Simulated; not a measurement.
Reactions of C$_{2}$H$_{6}$F$_{2}$OSi$_{2}$, SMILES `C=C[SiH2]O[SiH](F)F`.

Program: an electronic-structure code. Geometries: PBE0-D4/def2-TZVP. ΔE: electronic, gas phase. CCSD(T)/CBS adds triple-zeta CCSD(T) − MP2 to the extrapolated MP2 energy (def2 sets, frozen cores). This one scheme is used for every species. DFT in def2-TZVPP. B3LYP here is the variant with VWN-RPA as its local correlation; programs differ in this. For Br, Ge outer-core shells are correlated without core-valence functions, which leaves a few kJ/mol of doubt a bond. Scalar relativity is left out up to krypton. One conformer a species, not always the lowest.

```tsv
reaction	CCSD(T)/CBS(def2) (kJ/mol)
`C=C[SiH2]O[SiH](F)F` + `F[SiH2]Cl` → `C=C[SiH2]Cl` + `F[SiH2]O[SiH](F)F`	-11
`C=C[SiH2]O[SiH](F)F` + `FC[SiH2][SiH3]` → `C=C[SiH2]O[SiH2]F` + `FC[SiH2][SiH2]F`	48
`C=C[SiH2]O[SiH](F)F` + `[SiH3][SiH2]S` → `C=C[SiH2][SiH3]` + `F[SiH](F)O[SiH2]S`	-1
`C=C[SiH2]O[SiH](F)F` + `BC` → `CB[SiH](F)F` + `C=C[SiH2]O`	?
`C=C[SiH2]O[SiH](F)F` + `CBO` → `C=COBC` + `F[SiH](F)O[SiH3]`	84
`C=C[SiH2]O[SiH](F)F` + `C=C[SiH](F)Br` → `F[SiH2]O[SiH](F)F` + `C=C[SiH](Br)C=C`	?
`C=C[SiH2]O[SiH](F)F` + `O[SiH](O)[SiH3]` → `O[SiH](O)[SiH](F)F` + `C=C[SiH2]O[SiH3]`	59
`C=C[SiH2]O[SiH](F)F` + `[SH][GeH3]` → `C=C[SiH2][S][GeH3]` + `O[SiH](F)F`	?
`C=C[SiH2]O[SiH](F)F` + `BOC[SiH3]` → `BOC[SiH](F)F` + `C=C[SiH2]O[SiH3]`	35
`C=C[SiH2]O[SiH](F)F` + `OB([SiH3])Cl` → `C=C[SiH2]B(O)Cl` + `F[SiH](F)O[SiH3]`	16
```

Task: Fill in the missing values. (Estimate.)

Result: Computed: `C=C[SiH2]O[SiH](F)F` + `BC` → `CB[SiH](F)F` + `C=C[SiH2]O`: +171.4 kJ/mol; `C=C[SiH2]O[SiH](F)F` + `C=C[SiH](F)Br` → `F[SiH2]O[SiH](F)F` + `C=C[SiH](Br)C=C`: -11.9 kJ/mol; `C=C[SiH2]O[SiH](F)F` + `[SH][GeH3]` → `C=C[SiH2][S][GeH3]` + `O[SiH](F)F`: +40.3 kJ/mol.

Largest T1 diagnostic: 0.014, for `BOC[SiH3]`.

Wall times of runs on species here (5 to 13 atoms): PBE0-D4/def2-TZVPP single point (28 runs), 1.2 to 6.5 s each on 2 to 4 threads, plus one NVIDIA H100 GPU for 4 of the runs; PBE0-D4/def2-TZVP vibrational analysis (20 runs), 21 s to 4 min each on 2 to 4 threads, plus one NVIDIA H100 GPU for 5 of the runs. They ran on various AMD EPYC, Arm Neoverse and Intel Xeon processors (where recorded). Some hosts and some GPUs were shared with other jobs. The program was a development build.
